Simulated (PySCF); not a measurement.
Bonds: In1-P2, In1-C6, In1-C10, In1-C14. P2 carries H3, H4, H5; C6 carries H7, H8, H9; C10 carries H11, H12, H13; C14 carries H15, H16, H17.

Geometry: PBE0-D3(BJ)/def2-SVP; GIAO shifts from PySCF 2.14, gas phase, scalar relativity only through the core potential, averaged over equivalent atoms.

At KT2/pcSseg-1 (def2-TZVP on In) (185 basis functions, 38 s wall time on 1 thread of an Arm Neoverse V1, shared host):
| atoms | δ (ppm) |
| --- | --- |
| P2 | -234.4 |
| H3/H4/H5 | 2.72 |
| H7/H8/H9/H11/H12/H13/H15/H16/H17 | -0.18 |
| C6/C10/C14 | -8.0 |

Referencing at the same level of theory: H3PO4 for $^{31}$P (σ = 325.43 ppm); $^{1}$H (σ = 31.18 ppm), $^{13}$C (σ = 183.22 ppm) vs TMS.

Q: What do these become at PBE0/pcSseg-1 (def2-TZVP on In)?

A: 
```tsv
atoms	δ at PBE0/pcSseg-1 (def2-TZVP on In)	change
P2	-236.8	-2.4
H3/H4/H5	2.75	+0.03
H7/H8/H9/H11/H12/H13/H15/H16/H17	-0.28	-0.10
C6/C10/C14	-10.1	-2.1
```

Chemical shifts δ = σref − σ; H3PO4 for $^{31}$P (σref 310.13); TMS for $^{1}$H (σref 31.27), $^{13}$C (σref 184.41), all at this level.

The largest change is at P2 (phosphorus bonded to In, 3 H). Cost: 185 basis functions, 34 s wall time on 1 thread of an Arm Neoverse V1, shared host.

In is described by an effective core potential, so it has no shielding of its own here; spin–orbit effects on the atoms bonded to it, which can be large, are absent, and the values of these neighbours are rough. Experimental scales use liquid or dissolved standards, which lie at an offset from isolated H3PO4.
